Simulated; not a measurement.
Reactions of `O[SiH](O)O[Si](F)(F)F`.

Program: an electronic-structure code. Geometries: PBE0-D4/def2-TZVP. ΔE: electronic, gas phase. CCSD(T)/CBS is the MP2 limit (def2-TZVPP, def2-QZVPP) plus CCSD(T) − MP2 in def2-TZVPP, frozen cores. This one scheme is used for every species. DFT in def2-TZVPP. For Ge outer-core shells are correlated without core-valence functions, which leaves a few kJ/mol of doubt a bond. Scalar relativity is left out up to krypton. One conformer a species, not always the lowest.

```tsv
reaction	ωB97M-V (kcal/mol)	PBE-D4 (kcal/mol)	CCSD(T)/CBS(def2) (kcal/mol)
`O[SiH](O)O[Si](F)(F)F` + `N[SiH](O)Cl` → `O[SiH](O)N[SiH](O)Cl` + `O[Si](F)(F)F`	12.2	10.7	12.6
`O[SiH](O)O[Si](F)(F)F` + H₂ → `F[SiH](F)F` + `O[SiH](O)O`	26.6	24.1	27.1
`O[SiH](O)O[Si](F)(F)F` + `O[SiH](S)Cl` → `O[SiH](O)S[SiH](O)Cl` + `O[Si](F)(F)F`	14.6	10.7	14.8
`O[SiH](O)O[Si](F)(F)F` + `C=C(C)F` → `C=C(F)[SiH](O)O` + `CO[Si](F)(F)F`	51.9	48.9	52.9
`O[SiH](O)O[Si](F)(F)F` + `[CH3][GeH3]` → `O[SiH](O)[CH2][GeH3]` + `O[Si](F)(F)F`	30.0	27.4	30.1
`O[SiH](O)O[Si](F)(F)F` + `[OH][AlH2]` → `O[SiH](O)[O][AlH2]` + `O[Si](F)(F)F`	-0.4	-0.1	-0.4
`O[SiH](O)O[Si](F)(F)F` + CH₃SH → `CS[Si](F)(F)F` + `O[SiH](O)O`	17.5	13.5	18.4
```

Largest T1 diagnostic: 0.012, for `[OH][AlH2]`.

Wall times of runs on species here: PBE0-D4/def2-TZVP vibrational analysis (14 runs), 0.15 s to 2.6 min each. They ran on 2 to 4 threads of various Arm Neoverse and Intel Xeon processors (where recorded), plus one NVIDIA H100 GPU for one of the runs. Some shared hosts and GPUs; development build.
